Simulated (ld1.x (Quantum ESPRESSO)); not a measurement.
PBEsol TM dataset for Pt (Z = 78), non-relativistic all-electron reference.

Input for ld1.x (Quantum ESPRESSO) 7.5:

```
&input
   title='Pt', zed=78., rel=0, dft='PBESOL', iswitch=3,
   config='[Xe] 4f14 5d9 6s0.75 6p0.25',
   nld=4, rlderiv=2.05, eminld=-8.0, emaxld=5.0, deld=0.04
 /
 &inputp
   pseudotype=2, tm=.true., lloc=-1, rcloc=0.70,
   nlcc=.true., rcore=0.90,
   file_pseudopw='Pt.UPF', file_wfcaegen='ae.wfc', file_wfcncgen='nc.wfc', file_beta='beta', file_chi='chi'
 /
4
5S  1  0   2.00   0.00  1.15  1.15  0.0
5P  2  1   6.00   0.00  1.55  1.55  0.0
5D  3  2   9.00   0.00  1.90  1.90  0.0
4F  4  3  14.00   0.00  0.95  0.95  0.0
 &test
   configts(1)='4f14 5s2 5p6 5d9 6s0.75 6p0.25'
 /
```

Command:

```bash
ld1.x < Pt.in > Pt.out
```

Resulting log (shortened: banner, matrices, multipoles, cross overlaps and the repeated all-electron block are left out):

```
[... start of the log left out ...]

      Local pseudo, rcloc= 0.700 Estimated cut-off energy=    50.38 Ry

      Computing core charge for nlcc:

       r > 0.91 : true rho core
       r < 0.91 : rho core = a sin(br)/r    a=   8.10  b=   3.10

      Integrated core pseudo-charge :   3.76

      Wfc   5S  rcut= 1.154  Using Troullier-Martins method

      Wfc   5P  rcut= 1.558  Using Troullier-Martins method

      Wfc   5D  rcut= 1.903  Using Troullier-Martins method

      Wfc   4F  rcut= 0.945  Using Troullier-Martins method

       Warning: n=2, l=0 expected 1 nodes, found 2
       Setting wfc to zero for this iteration
       (This warning will only be printed once per wavefunction)

       Warning: n=3, l=1 expected 1 nodes, found 2
       Setting wfc to zero for this iteration
       (This warning will only be printed once per wavefunction)

     ------------------- End of pseudopotential generation -------------------

     Computing logarithmic derivative in   2.03819

 %%%%%%%%%%%%%%%%%%%%%%%%%%%%%%%%%%%%%%%%%%%%%%%%%%%%%%%%%%%%%%%%%%%%%%%%%%%%%%
     Error in routine run_pseudo (1):
     Errors in PS-KS equation
 %%%%%%%%%%%%%%%%%%%%%%%%%%%%%%%%%%%%%%%%%%%%%%%%%%%%%%%%%%%%%%%%%%%%%%%%%%%%%%

     stopping ...
```

The run stopped because the pseudo-atom solver did not find the valence states with the expected number of nodes, which is the usual sign of a ghost state.

The run took about 1.4 s on one core of a shared server CPU.
